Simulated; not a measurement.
A set of 12 reactions (ligand exchange), with CCSD(T)/CBS values in kJ/mol:

| reaction | ΔE |
| --- | --- |
| `[BH2][Al]([SiH3])[O][SiH3]` + `B[SiH2]O` → `BO[SiH2]B` + `[SiH3][O][AlH][SiH3]` | -170.9 |
| `C=C[SiH](O)[GeH2][OH]` + HCl → `C=C[SiH](O)Cl` + `[OH][GeH3]` | -99.0 |
| `C#C[SiH](Cl)Cl` + NH₃ → `N[SiH](Cl)Cl` + `C#C` | -29.1 |
| `C[N](C)[Ge][OH]` + NH₃ → `[NH2][Ge][OH]` + `CNC` | 11.5 |
| `CS[Si]Cl` + `O[SiH3]` → `CS[Si]O[SiH3]` + HCl | -11.7 |
| `N=[C](O)[GaH2]` + `NBO` → `OB[NH][GaH2]` + `N=CO` | -52.4 |
| `C[O][SnH]([CH3])[OH]` + H–F → `[CH3][SnH]([OH])[F]` + CH₃OH | -39.5 |
| `C[O][Sn][NH2]` + CH₃SH → `C[O][Sn][S]C` + NH₃ | -47.3 |
| `COB(Cl)OC` + NH₃ → `COB(N)OC` + HCl | -1.1 |
| `[OH][Sc]([F])[F]` + `O[SiH3]` → `[F][Sc]([F])[O][SiH3]` + H₂O | -29.8 |
| `N[Si](O)([AlH2])[SiH3]` + `O[SiH3]` → `N[Si](O)([SiH3])O[SiH3]` + `[AlH3]` | -147.4 |
| `C[S][Sn][O][SiH3]` + `[OH][In]([Cl])[O][SiH3]` → `[SiH3][O][In]([Cl])[O][SiH3]` + `C[S][Sn][OH]` | 8.0 |

Isolated molecules relaxed with PBE0-D4/def2-TZVP; ΔE leaves out vibrations. CCSD(T)/CBS is the MP2 limit (def2-TZVPP, def2-QZVPP) plus CCSD(T) − MP2 in def2-TZVPP, frozen cores. This one scheme is used for every species. Functionals use def2-TZVPP. B3LYP here is the variant with VWN-RPA as its local correlation; programs differ in this. def2 core potentials past Kr. For Ga, Ge, In, Sc, Sn outer-core shells are correlated without core-valence functions, which leaves a few kJ/mol of doubt a bond. Scalar relativity is left out up to krypton. Each species was taken in one conformer, which may not be the lowest. Close contacts that the SMILES don't draw, and that count in the energies: Ga···O 2.21 Å in `OB[NH][GaH2]`.

Give the mean, mean absolute and largest difference (level minus CCSD(T)/CBS, kJ/mol) for: PBE-D4, PBE0-D4, ωB97X-V, ωB97M-V, B2PLYP, PBE0, B3LYP, SCS-MP2/def2-TZVPP, CCSD/def2-TZVPP, HF/def2-QZVPP, MP2/def2-QZVPP, HF/CBS(def2), MP2/CBS(def2), CCSD/CBS(def2). (Estimate.)

The calculation gave: 
```csv
level,mean,mean absolute,largest
PBE-D4,6.5,8.8,28.6
PBE0-D4,2.9,5.3,16.7
ωB97X-V,-1.0,4.0,-10.5
ωB97M-V,-1.6,4.5,-9.1
B2PLYP,-1.1,3.9,-9.3
PBE0,2.8,6.2,20.6
B3LYP,-0.5,6.4,-16.6
SCS-MP2/def2-TZVPP,-2.0,4.4,-9.1
CCSD/def2-TZVPP,-1.7,3.5,7.6
HF/def2-QZVPP,-11.5,13.7,-30.8
MP2/def2-QZVPP,-0.8,3.6,-7.4
HF/CBS(def2),-11.6,13.8,-31.1
MP2/CBS(def2),-0.4,3.6,-6.9
CCSD/CBS(def2),-1.6,2.2,-4.9
```

The largest T1 diagnostic in the set is 0.017, for `C[O][Sn][NH2]` (customary mark 0.02).

CCSD(T)/CBS is a level of theory with its own doubt, and the functionals carry their triple-zeta basis error, so these figures describe this set and don't rank the functionals.

Wall times of runs on species here (2 to 15 atoms): PBE-D4/def2-TZVPP single point (41 runs), 0.2 to 39 s each on 2 to 8 threads, plus one NVIDIA H100 GPU for 4 of the runs; B97M-V/def2-TZVPP single point (35 runs), 0.45 to 31 s each on 2 to 8 threads, plus one NVIDIA H100 GPU for one of the runs; MP2/def2-QZVPP single point (29 runs), 3.8 to 39 s each on 2 to 8 threads, plus one NVIDIA H100 GPU for 6 of the runs; PBE0-D4/def2-TZVP vibrational analysis (32 runs), 0.8 s to 4.8 min each on 2 to 8 threads. They ran on various AMD EPYC, Arm Neoverse and Intel Xeon processors (where recorded). Some hosts and some GPUs were shared, and the program was a development build.
